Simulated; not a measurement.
Relaxation of CH$_{6}$AlB$_{2}$Cl (11 atoms, charge 0, multiplicity 1), to a largest force component of 0.015 eV/Å in at most 40 steps.

Level of theory: RKS PBE-D4/6-31G.

```xyz
11
Properties=species:S:1:pos:R:3
B -0.021 2.003 1.020
Al -0.268 0.025 1.384
Cl -0.723 -0.681 3.420
B 0.015 -1.315 -0.164
C 0.248 -0.822 -1.649
H -0.186 2.843 1.886
H 0.184 2.423 -0.086
H -0.132 -2.465 0.049
H 1.209 -0.239 -1.596
H -0.571 -0.146 -1.946
H 0.311 -1.682 -2.298
```

Q: Where does it end, and by what steps?

A: The run converged. Limits of this set-up: no polarisation functions. After 33 steps the energy has fallen by 0.651 eV; Cl3 moved furthest, 1.90 Å.

| step | energy less start (eV) | largest force component (eV/Å) | accepted |
| --- | --- | --- | --- |
| 0 | 0.0000 | 1.843 | yes |
| 2 | -0.3698 | 0.335 | yes |
| 4 | -0.3840 | 0.092 | yes |
| 6 | -0.3948 | 0.245 | yes |
| 8 | -0.4181 | 0.114 | yes |
| 10 | -0.4089 | 0.773 | no |
| 12 | -0.4682 | 0.250 | yes |
| 14 | -0.5217 | 0.590 | yes |
| 16 | -0.5233 | 1.115 | no |
| 18 | -0.6085 | 0.089 | yes |
| 20 | -0.6269 | 0.180 | yes |
| 22 | -0.6366 | 0.141 | yes |
| 24 | -0.6432 | 0.163 | yes |
| 26 | -0.6486 | 0.054 | yes |
| 28 | -0.6502 | 0.044 | yes |
| 30 | -0.6502 | 0.039 | no |
| 32 | -0.6505 | 0.017 | yes |
| 33 | -0.6506 | 0.012 | yes |

```xyz
11
Properties=species:S:1:pos:R:3
B 0.103 2.393 1.608
Al -0.315 0.384 1.038
Cl -2.122 -0.369 2.170
B 0.486 -1.116 -0.271
C 0.058 -1.340 -1.761
H 0.839 2.657 2.529
H -0.388 3.338 1.036
H 1.365 -1.828 0.170
H 0.880 -0.902 -2.375
H -0.878 -0.861 -2.087
H 0.037 -2.412 -2.037
```

Time of the run: 2 min on 1 thread of Arm Neoverse V2, with other jobs on the host, peak memory 0.16 GiB.
